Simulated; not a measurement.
`[CH3][Ge]([OH])([OH])[Cl]` + `[OH][Nb]([F])(=[S])[Cl]` → `[OH][Ge]([OH])([Cl])[Cl]` + `[CH3][Nb]([OH])([F])=[S]`  (redistribution)

Computed with an electronic-structure code on PBE0-D4/def2-TZVP structures; ΔE is electronic, products minus reactants. CCSD(T)/CBS is the MP2 limit (def2-TZVPP, def2-QZVPP) plus CCSD(T) − MP2 in def2-TZVPP, frozen cores. DFT in def2-TZVPP. B3LYP here is the variant with VWN-RPA as its local correlation; programs differ in this. Elements past krypton have def2 core potentials. For Ge, Nb outer-core shells are correlated without core-valence functions, which leaves a few kJ/mol of doubt a bond. Scalar relativity is left out up to krypton. One conformer a species, not always the lowest.

| species | B3LYP-D4 energy (Eh) |
| --- | --- |
| `[CH3][Ge]([OH])([OH])[Cl]` | -2729.06357 |
| `[OH][Nb]([F])(=[S])[Cl]` | -1091.47303 |
| `[OH][Ge]([OH])([Cl])[Cl]` | -3149.38670 |
| `[CH3][Nb]([OH])([F])=[S]` | -671.11002 |

Question: Work out ΔE.

Answer: ΔE = (-3149.38670) + (-671.11002) − (-2729.06357) − (-1091.47303) = 0.03988 Eh = +25.0 kcal/mol. CCSD(T)/CBS gives +25.3 kcal/mol.

Largest T1 diagnostic among the species: 0.023, so the coupled-cluster value is less sure than usual.

From BLYP to BHLYP (50 % exact exchange), in def2-TZVPP and without D4, ΔE moves by −1.1 kcal/mol. In def2-TZVPP, CCSD(T) changes the Hartree–Fock value by +2.0 kcal/mol (the triples alone add +1.0 kcal/mol) and MP2 changes it by +4.8 kcal/mol.

Wall-clock times of runs on species here (6 to 10 atoms): PBE0-D4/def2-TZVPP single point (4 runs), 1.4 to 5.5 s each; MP2/def2-QZVPP single point (4 runs), 7 to 27 s each; PBE0-D4/def2-TZVP relaxation (4 runs), 8 to 51 s each; CCSD(T)/def2-TZVPP single point (4 runs), 86 s to 5.1 min each. They ran on 4 threads of Arm Neoverse V1 (where recorded). Some hosts were shared with other jobs. The program was a development build.
